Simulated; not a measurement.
Reactions of C₃H₆BN (`NBC1C=C1`).

Computed with an electronic-structure code on PBE0-D4/def2-TZVP structures; ΔE is electronic, products minus reactants. CCSD(T)/CBS is the MP2 limit (def2-TZVPP, def2-QZVPP) plus CCSD(T) − MP2 in def2-TZVPP, frozen cores. This one scheme is used for every species. Functionals use def2-TZVPP. def2 core potentials past Kr. For I outer-core shells are correlated without core-valence functions, which leaves a few kJ/mol of doubt a bond. Each species was taken in one conformer, which may not be the lowest. Close contacts that the SMILES don't draw, and that count in the energies: O···B 1.68 Å in `BCO`.

```tsv
reaction	CCSD(T)/CBS(def2) (kJ/mol)
`NBC1C=C1` → `BC1C=CN1`	110
`NBC1C=C1` → `BNC=C=C`	?
`NBC1C=C1` → `BC1(C)C=N1`	133
`NBC1C=C1` + NH₃ → `NC1C=C1` + `BN`	65
`NBC1C=C1` + H₂S → `NBS` + `C1=CC1`	-57
`NBC1C=C1` → `C=C1CBN1`	?
`NBC1C=C1` + `OC[SiH2]F` → `NBOC[SiH2]F` + `C1=CC1`	?
`NBC1C=C1` → `BCN=C=C`	102
`NBC1C=C1` + HI → `IC1C=C1` + `BN`	30
`NBC1C=C1` + `BCO` → `BCBN` + `OC1C=C1`	-48
```

(1) Fill in the missing values. (An estimate is asked.)

Largest T1 diagnostic: 0.015, for `BC1C=CN1`.

## Answers

(1) The calculation gave: `NBC1C=C1` → `BNC=C=C`: -29.4 kJ/mol; `NBC1C=C1` → `C=C1CBN1`: -102.6 kJ/mol; `NBC1C=C1` + `OC[SiH2]F` → `NBOC[SiH2]F` + `C1=CC1`: -109.7 kJ/mol.

Wall-clock times of runs on species here: PBE0-D4/def2-TZVP vibrational analysis (18 runs), 2.9 s to 3.5 min each. They ran on 2 to 4 threads of various AMD EPYC, Arm Neoverse and Intel Xeon processors (where recorded). Some shared hosts; development build.
